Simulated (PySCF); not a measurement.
Members of one series of related molecules.

All values: CAM-B3LYP/def2-SVPD (PySCF) at PBE0-D3(BJ)/def2-SVP geometries, gas phase, one conformer each. Core orbitals are frozen in the response; Δα² is half the sum of the squared differences of the principal polarisabilities.

Task: Rank by polarisability anisotropy Δα, highest first.
A. `[F:1][CH:2]([F:3])[C@H:4]1[CH2:5][CH2:6][O:7][BH:8][O:9]1` with F1–C2–C4–C5 55°, C2–C4–C5–C6 172°, C4–C5–C6–O7 -52°, C5–C6–O7–B8 26°, C6–O7–B8–O9 1°
B. `[NH2:1][C:2](=[O:3])[C@H:4]1[CH2:5][CH2:6][O:7][BH:8][O:9]1` with H–N1–C2–O3 0° and -179°, N1–C2–C4–C5 -130°, C2–C4–C5–C6 177°, C4–C5–C6–O7 -52°, C5–C6–O7–B8 26°, C6–O7–B8–O9 1°
C. `[F:1][C:2]([F:3])([F:4])[CH2:5][C@H:6]1[CH2:7][CH2:8][O:9][BH:10][O:11]1` with C2–C5–C6–C7 169°, C5–C6–C7–C8 173°, C6–C7–C8–O9 -53°, C7–C8–O9–B10 28°, C8–O9–B10–O11 0°
D. `[Cl:1][B:2]([Cl:3])[C@@H:4]1[CH2:5][CH2:6][O:7][BH:8][O:9]1` with Cl1–B2–C4–C5 -68°, B2–C4–C5–C6 -176°, C4–C5–C6–O7 52°, C5–C6–O7–B8 -27°, C6–O7–B8–O9 -1°
E. `[BH:1]1[O:2][CH2:3][CH2:4][C@@H:5]([c:6]2[cH:7][cH:8][cH:9][o:10]2)[O:11]1` with C4–C5–C6–C7 122°, O11–B1–O2–C3 -2°, B1–O2–C3–C4 -25°, O2–C3–C4–C5 52°, C3–C4–C5–C6 -175°
F. `[SiH3:1][O:2][C@@H:3]1[CH2:4][CH2:5][O:6][BH:7][O:8]1` with Si1–O2–C3–C4 123°, O2–C3–C4–C5 -172°, C3–C4–C5–O6 53°, C4–C5–O6–B7 -27°, C5–O6–B7–O8 -2°

Result: E (6.64 Å³), D (4.36 Å³), B (3.76 Å³), F (3.02 Å³), C (2.73 Å³), A (2.20 Å³).

Task: Rank by vertical ionisation energy (ΔSCF), lowest first.
A. `CS[C@@H]1CCOBO1`
B. `NC(=O)[C@H]1CCOBO1`
C. `FC(F)[C@H]1CCOBO1`
D. `O1CC[C@@H](B(Cl)Cl)OB1`
E. `[SiH3]O[C@@H]1CCOBO1`

Result: A (8.92 eV), B (9.88 eV), E (10.21 eV), D (10.63 eV), C (11.11 eV).

Task: Rank by HOMO energy, highest first.
A. `B1OCC[C@H](C2CCC2)O1`
B. `FC(F)[C@H]1CCOBO1`
C. `NC(=O)[C@H]1CCOBO1`
D. `ClB(Cl)[C@@H]1CCOBO1`
E. `B1OCC[C@@H](c2ccco2)O1`
F. `B1OCC[C@H](c2cccs2)O1`

Result: E (-7.88 eV), F (-8.04 eV), C (-9.06 eV), A (-9.59 eV), D (-9.90 eV), B (-10.26 eV).

All values together:

```
                SMILES      formula  μ (D)  HOMO (eV)  LUMO (eV)  α (Å³)  Δα (Å³)  electrons  α per electron (Å³)  ΔSCF removal energy (eV)
  B1OCC[C@H](C2CCC2)O1     C7H13BO2   2.96      -9.59       1.04   14.36     3.20         76                0.189                     10.23
  [SiH3]O[C@@H]1CCOBO1    C3H9BO3Si   2.00      -9.48       0.90   12.31     3.02         70                0.176                     10.21
     FC(F)[C@H]1CCOBO1    C4H7BF2O2   2.67     -10.26       0.90    9.88     2.20         70                0.141                     11.11
    NC(=O)[C@H]1CCOBO1     C4H8BNO3   1.06      -9.06       0.82   11.20     3.76         68                0.165                      9.88
 FC(F)(F)C[C@H]1CCOBO1    C5H8BF3O2   4.04     -10.18       0.83   11.69     2.73         86                0.136                         –
 B1OCC[C@H](c2cccs2)O1     C7H9BO2S   2.28      -8.04       0.43   16.88     7.79         88                0.192                         –
  ClB(Cl)[C@@H]1CCOBO1  C3H6B2Cl2O2   2.63      -9.90      -0.50   13.63     4.36         84                0.162                     10.63
       CS[C@@H]1CCOBO1     C4H9BO2S   2.14      -8.08       0.99   12.77     3.21         70                0.182                      8.92
B1OCC[C@@H](c2ccco2)O1      C7H9BO3   2.42      -7.88       0.94   14.68     6.64         80                0.183                         –
     N#CC[C@@H]1CCOBO1     C5H8BNO2   1.34     -10.32       0.75   11.70     4.40         66                0.177                     11.12
```

Conformers: `[BH:1]1[O:2][CH2:3][CH2:4][C@H:5]([CH:6]2[CH2:7][CH2:8][CH2:9]2)[O:10]1` with C4–C5–C6–C7 -173°, O10–B1–O2–C3 0°, B1–O2–C3–C4 28°, O2–C3–C4–C5 -53°, C3–C4–C5–C6 173°; `[SiH3:1][O:2][C@@H:3]1[CH2:4][CH2:5][O:6][BH:7][O:8]1` with Si1–O2–C3–C4 123°, O2–C3–C4–C5 -172°, C3–C4–C5–O6 53°, C4–C5–O6–B7 -27°, C5–O6–B7–O8 -2°; `[F:1][CH:2]([F:3])[C@H:4]1[CH2:5][CH2:6][O:7][BH:8][O:9]1` with F1–C2–C4–C5 55°, C2–C4–C5–C6 172°, C4–C5–C6–O7 -52°, C5–C6–O7–B8 26°, C6–O7–B8–O9 1°; `[NH2:1][C:2](=[O:3])[C@H:4]1[CH2:5][CH2:6][O:7][BH:8][O:9]1` with H–N1–C2–O3 0° and -179°, N1–C2–C4–C5 -130°, C2–C4–C5–C6 177°, C4–C5–C6–O7 -52°, C5–C6–O7–B8 26°, C6–O7–B8–O9 1°; `[F:1][C:2]([F:3])([F:4])[CH2:5][C@H:6]1[CH2:7][CH2:8][O:9][BH:10][O:11]1` with C2–C5–C6–C7 169°, C5–C6–C7–C8 173°, C6–C7–C8–O9 -53°, C7–C8–O9–B10 28°, C8–O9–B10–O11 0°; `[BH:1]1[O:2][CH2:3][CH2:4][C@H:5]([c:6]2[cH:7][cH:8][cH:9][s:10]2)[O:11]1` with C4–C5–C6–C7 -119°, O11–B1–O2–C3 2°, B1–O2–C3–C4 25°, O2–C3–C4–C5 -52°, C3–C4–C5–C6 174°; `[Cl:1][B:2]([Cl:3])[C@@H:4]1[CH2:5][CH2:6][O:7][BH:8][O:9]1` with Cl1–B2–C4–C5 -68°, B2–C4–C5–C6 -176°, C4–C5–C6–O7 52°, C5–C6–O7–B8 -27°, C6–O7–B8–O9 -1°; `[CH3:1][S:2][C@@H:3]1[CH2:4][CH2:5][O:6][BH:7][O:8]1` with C1–S2–C3–C4 180°, S2–C3–C4–C5 -71°, C3–C4–C5–O6 -50°, C4–C5–O6–B7 25°, C5–O6–B7–O8 -1°; `[BH:1]1[O:2][CH2:3][CH2:4][C@@H:5]([c:6]2[cH:7][cH:8][cH:9][o:10]2)[O:11]1` with C4–C5–C6–C7 122°, O11–B1–O2–C3 -2°, B1–O2–C3–C4 -25°, O2–C3–C4–C5 52°, C3–C4–C5–C6 -175°; `[N:1]#[C:2][CH2:3][C@@H:4]1[CH2:5][CH2:6][O:7][BH:8][O:9]1` with C2–C3–C4–C5 -62°, C3–C4–C5–C6 -172°, C4–C5–C6–O7 53°, C5–C6–O7–B8 -27°, C6–O7–B8–O9 0°.

A dash marks a removal energy that wasn't run or isn't settled.

Task: By how much does the ΔSCF value exceed −ε(HOMO) over the species that have both?

Result: By 0.64 to 0.85 eV, 0.77 eV on average, over 7 species.

Timing: 10 timed runs behind this (TDDFT CAM-B3LYP/def2-SVPD; inputs of 15 to 23 atoms) took 1.7 to 12 min of wall time each (median 5.5 min), on one thread of various Arm Neoverse processors. The hosts were shared with other jobs.
